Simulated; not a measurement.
Rn, 86 electrons, occupied as [Rn]. All-electron calculation, Dirac Kohn-Sham, LDA (Slater exchange, Perdew-Wang correlation), spin-unpolarised, spherical densities, point nucleus. Program: a radial shooting solver on a logarithmic mesh with Libxc functionals.

Unscreened Slater integrals over Kohn-Sham orbitals (hartree). Large and small components are both included.

| integral | value |
|---|---|
| F0(6p3/2,6p3/2) | 0.34852 |
| F2(6p3/2,6p3/2) | 0.18565 |
| F0(6p3/2,6p1/2) | 0.37315 |
| G2(6p3/2,6p1/2) | 0.19042 |
| F0(6p3/2,6s1/2) | 0.39745 |
| G1(6p3/2,6s1/2) | 0.22491 |
| F0(6p3/2,5d5/2) | 0.43721 |
| F2(6p3/2,5d5/2) | 0.12861 |
| G1(6p3/2,5d5/2) | 0.040639 |
| G3(6p3/2,5d5/2) | 0.036611 |
| F0(6p1/2,6p1/2) | 0.40530 |
| F0(6p1/2,6s1/2) | 0.43860 |
| G1(6p1/2,6s1/2) | 0.29144 |
| F0(6p1/2,5d5/2) | 0.49775 |
| G3(6p1/2,5d5/2) | 0.060799 |
| F0(6s1/2,6s1/2) | 0.48343 |
| F0(6s1/2,5d5/2) | 0.57302 |
| G2(6s1/2,5d5/2) | 0.11229 |
| F0(5d5/2,5d5/2) | 0.82369 |
| F2(5d5/2,5d5/2) | 0.43381 |
| F4(5d5/2,5d5/2) | 0.29239 |

The calculation behind this took 0.25 s on one thread (processor not recorded).
